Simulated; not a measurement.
Calculated with an electronic-structure code (gas phase, PBE0-D4/def2-TZVP geometries, no zero-point term in ΔE). CBS: MP2 limit from def2 TZ/QZ plus the TZ coupled-cluster correction, frozen cores. This one scheme is used for every species. DFT in def2-TZVPP. B3LYP here is the variant with VWN-RPA as its local correlation; programs differ in this. One conformer a species, not always the lowest. Close contacts that the SMILES don't draw, and that count in the energies: Cl···Al 2.53 Å in `[AlH2][SiH2][SiH2]Cl`.

Consider the formal exchange of groups at the Si–Cl bond: `[AlH2][SiH2][SiH2]Cl` + CH₄ → `C[SiH2][SiH2][AlH2]` + HCl.

Is it downhill or uphill in electronic energy at CCSD(T)/CBS, and by how much? (An estimate is asked.)

The program gave: Uphill: ΔE = +123.8 kJ/mol.

What do these levels give: B3LYP-D4, r2SCAN, SCS-MP2/def2-TZVPP, HF/def2-QZVPP, MP2/def2-QZVPP, HF/CBS(def2)? (Best estimate.)

Computed: B3LYP-D4 123.7, r2SCAN 128.9, SCS-MP2/def2-TZVPP 122.4, HF/def2-QZVPP 114.9, MP2/def2-QZVPP 128.5, HF/CBS(def2) 114.9 kJ/mol.

Largest T1 diagnostic among the species: 0.012.

The D4 term adds +4.0 kJ/mol with B3LYP and +1.6 kJ/mol with PBE0; it sums over pairs of atoms, weighted by their polarisabilities, and B3LYP, whose exchange is more repulsive, gets the larger term. In def2-TZVPP, CCSD(T) changes the Hartree–Fock value by +4.4 kJ/mol (the triples alone add +2.7 kJ/mol) and MP2 changes it by +10.9 kJ/mol.

Wall-clock times of runs on species here (2 to 13 atoms): PBE0-D4/def2-TZVP vibrational analysis (3 runs), 1.5 s to 3.6 min each on 2 threads; CCSD(T)/def2-TZVPP single point (4 runs), 0.25 s to 6.7 min each on 2 to 4 threads. They ran on Arm Neoverse V1 or Arm Neoverse V2 (where recorded). Some hosts were shared, and the program was a development build.
